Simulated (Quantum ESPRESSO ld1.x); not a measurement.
Pa I, 91 electrons, occupied as [Rn] 5f2 6d1 7s2. Calculated with ld1.x of Quantum ESPRESSO 7.5: non-relativistic Kohn-Sham, LDA (Slater exchange, Perdew-Wang correlation), spin-polarised, spherical densities, point nucleus; open shells are filled with parallel spins first; relativity is left out, which matters for an element this heavy.

Unscreened Slater integrals over Kohn-Sham orbitals (cm^-1). They are taken over the spin-up orbitals.

F0(7s,7s): 42786
F0(7s,6d): 49684
G2(7s,6d): 13847
F0(7s,5f): 54734
G3(7s,5f): 2485.6
F0(7s,6p): 53150
G1(7s,6p): 3552.8
F0(6d,6d): 67070
F2(6d,6d): 34792
F4(6d,6d): 22919
F0(6d,5f): 83846
F2(6d,5f): 27322
F4(6d,5f): 14535
G1(6d,5f): 15885
G3(6d,5f): 11868
G5(6d,5f): 8929.7
F0(6d,6p): 78980
F2(6d,6p): 37398
G1(6d,6p): 41982
G3(6d,6p): 26120
F0(5f,5f): 146380
F2(5f,5f): 72495
F4(5f,5f): 47099
F6(5f,5f): 34475
F0(5f,6p): 115560
F2(5f,6p): 50693
G2(5f,6p): 32796
G4(5f,6p): 24335
F0(6p,6p): 102130
F2(6p,6p): 55817

Derived for the open shells (J is the average intra-shell exchange parameter used in DFT+U). 5f: F4/F2 = 0.650, F6/F2 = 0.476, J = (286 F2 + 195 F4 + 250 F6)/6435 = 5989 cm^-1. 6d: Racah B = F2/49 - 5 F4/441 = 450.2 cm^-1, C = 35 F4/441 = 1819 cm^-1, C/B = 4.04, F4/F2 = 0.659, J = (F2 + F4)/14 = 4122 cm^-1.

The run behind this took 1.2 s of wall time on one thread (processor not recorded).
